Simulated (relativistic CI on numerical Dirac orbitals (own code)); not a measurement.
## Ra L: sensitivity of the levels to the model

Base calculation: Dirac-Coulomb-Breit CI, separate exchange-only KLI orbitals for each configuration, QED by a radiative potential, unscaled Slater integrals.

CI space (outside the closed core [Ar] 3d10): 4s²4p⁶4d³, 4s²4p⁶4d²4f, 4s²4p⁵4d⁴, 4s²4p⁵4d³4f, 4s4p⁶4d⁴, 4s4p⁶4d³4f, 4s²4p⁶4d²5s, 4s²4p⁶4d4f5s, 4s²4p⁶4d²5p, 4s²4p⁵4d³5s, 4p⁶4d⁴4f, 4s²4p⁶4d²5f, 4s4p⁶4d²4f5s, 4s²4p⁶4d5s5p, 4s²4p⁶4d²6s, 4s²4p⁶4d²6p, 4s²4p⁶4d²6f, 4s²4p⁶4d²7p, 4s²4p⁶4d4f², 4s²4p⁶4f³, 4s²4p⁵4d4f³, 4s4p⁶4d4f³, 4s²4p⁶4f²5s, 4p⁶4d⁵, 4p⁵4d⁶, 4p⁵4d⁵4f, 4s²4p⁶4d5s², 4s²4p⁶4f5s², 4s²4p⁵4d4f5s², 4s4p⁶4d4f5s². Double excitations out of closed p, d and f shells are left out; levels of such configurations are missing from the list, as are those of other unlisted configurations, and high levels can miss mixing partners. These lack a partner that the ground configuration has and come out too high: 4s²4p⁶4d²5p, 4s²4p⁵4d³5s, 4s²4p⁶4d²5f, 4s²4p⁶4d²6s, 4s²4p⁶4d²6p.

The lowest level and the first level of each name with at least 55 % of one term (blank where a level has no safe partner in the second run):

```json
{"Level": "4s²4p⁶4d³ ⁴F3/2", "Base (cm⁻¹)": "0", "Shift (cm⁻¹)": "0"}
{"Level": "4s²4p⁶4d³ ⁴F5/2", "Base (cm⁻¹)": "337603", "Shift (cm⁻¹)": "-337603"}
{"Level": "4s²4p⁶4d³ ⁴P1/2", "Base (cm⁻¹)": "385227", "Shift (cm⁻¹)": "-331597"}
{"Level": "4s²4p⁶4d³ ⁴F7/2", "Base (cm⁻¹)": "713607", "Shift (cm⁻¹)": ""}
{"Level": "4s²4p⁶4d³ ²P1/2", "Base (cm⁻¹)": "767321", "Shift (cm⁻¹)": "-683018"}
{"Level": "4s²4p⁶4d³ ²H11/2", "Base (cm⁻¹)": "775418", "Shift (cm⁻¹)": "-693321"}
{"Level": "4s²4p⁶4d³ ²F7/2", "Base (cm⁻¹)": "811150", "Shift (cm⁻¹)": "-674906"}
{"Level": "4s²4p⁶4d³ ²D3/2", "Base (cm⁻¹)": "898740", "Shift (cm⁻¹)": "-809084"}
{"Level": "4s²4p⁶4d²4f ⁴I°9/2", "Base (cm⁻¹)": "2387844", "Shift (cm⁻¹)": ""}
```

At this charge energies of transitions that change n are usually good to better than 1 %, and those within a shell (Δn = 0) to a few per cent.

Problem. One thing was changed in a second run, which moved the levels as shown. Which?
A. P86 correlation estimate
B. QED terms removed
C. configuration mixing switched off
D. non-relativistic limit
E. only the first configuration
F. Breit term removed

Solution. D. Non-relativistic limit. Without relativity the fine structure collapses and s electrons lose their extra binding.

LS names give the leading component of a level, which can be under half, so a name can repeat, a term be missing and a line seem to break the LS rules.

Of two timed runs behind this, the shorter took 6.4 s of wall time and the longer 7.9 s, on one thread of AMD EPYC 9R45 (Zen 5). The hosts were shared with other jobs.
